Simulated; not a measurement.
The gradient vanishes at this geometry of PH4.

```xyz
5

P      0.0000     0.0000     0.3343
H      1.0855     0.0000    -0.6108
H      0.0000     1.6026     0.4437
H     -1.0855     0.0000    -0.6108
H      0.0000    -1.6026     0.4437
```
Charge 0, spin multiplicity 2.

A frequency calculation with B3LYP (VWN5)/6-31G, unrestricted as run follows. What does it show?

Minimum. Vibrational wavenumbers (cm⁻¹): 749, 759, 825, 1018, 1117, 1130 (the lowest ones). At this point <S²> = 0.76.
